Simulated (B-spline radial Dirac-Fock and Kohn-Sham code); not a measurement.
**X-ray scattering factor of S⁵⁺**

System: the S⁵⁺ ion, 1s2 2s2 2p6 3s1, inside a Watson sphere of charge -5 and radius 2 Å (a model of the Madelung potential; inside it an electron's potential energy is raised by 36.0 eV).

Calculated with an atomic code on a B-spline grid, using Dirac-Fock densities. f₀ is the Fourier transform of the spherical electron density, S the Waller-Hartree incoherent function, and s = sin θ/λ.

```tsv
s (Å⁻¹)	f₀	S
0	11.000	0.000
0.09	10.754	0.375
0.11	10.639	0.537
0.13	10.506	0.716
0.16	10.278	1.001
0.19	10.024	1.293
0.23	9.657	1.674
0.28	9.175	2.128
0.33	8.690	2.566
0.4	8.024	3.177
0.48	7.296	3.885
0.57	6.516	4.668
0.69	5.540	5.634
0.82	4.590	6.537
0.99	3.567	7.475
1.18	2.736	8.230
1.42	2.073	8.855
1.7	1.650	9.313
2.04	1.387	9.684
2.44	1.206	10.008
2.93	1.033	10.311
3.51	0.847	10.567
4.21	0.650	10.759
```

f₀ starts at the number of electrons, 11, and has fallen to half at s ≈ 0.70 Å⁻¹. The sum of ⟨r²⟩ over the electrons is 4.277 bohr².
